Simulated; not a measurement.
Gas-phase electronic energies from the program, PBE0-D4/def2-TZVP geometries. CBS: MP2 limit from def2 TZ/QZ plus the TZ coupled-cluster correction, frozen cores. This one scheme is used for every species. Functionals use def2-TZVPP. For Ge outer-core shells are correlated without core-valence functions, which leaves a few kJ/mol of doubt a bond. Scalar relativity is left out up to krypton. One conformer a species, not always the lowest.

Consider the substitution at a C–Ge bond: `C[CH](F)[GeH3]` + CH₃SH → `CSC(C)F` + GeH₄.

| level | ΔE (kJ/mol) |
| --- | --- |
| r2SCAN | -5.9 |
| CCSD/CBS(def2) | 2.3 |

Task: What does CCSD(T)/CBS give? (Best estimate.)

Result: The calculation gave: -0.2 kJ/mol. The listed levels differ from it by -5.7, 2.5 kJ/mol.

Largest T1 diagnostic among the species: 0.012.

The D4 term adds −4.0 kJ/mol with B3LYP and −2.2 kJ/mol with PBE0; it sums over pairs of atoms, weighted by their polarisabilities, and B3LYP, whose exchange is more repulsive, gets the larger term.

CCSD(T)/CBS has its own doubt, a few kJ/mol and more with outer-core shells, so smaller differences from it don't rank the levels.

B3LYP here is the variant with VWN-RPA as its local correlation; programs differ in this.

Wall-clock times of runs on species here (5 to 12 atoms): PBE0-D4/def2-TZVPP single point (4 runs), 0.35 to 3.5 s each; CCSD(T)/def2-TZVPP single point (4 runs), 1.4 s to 2.7 min each. They ran on 2 to 4 threads of Arm Neoverse V2 or Intel Xeon 6975P-C (where recorded). Some hosts were shared, so the times are rough. The program was a development build.
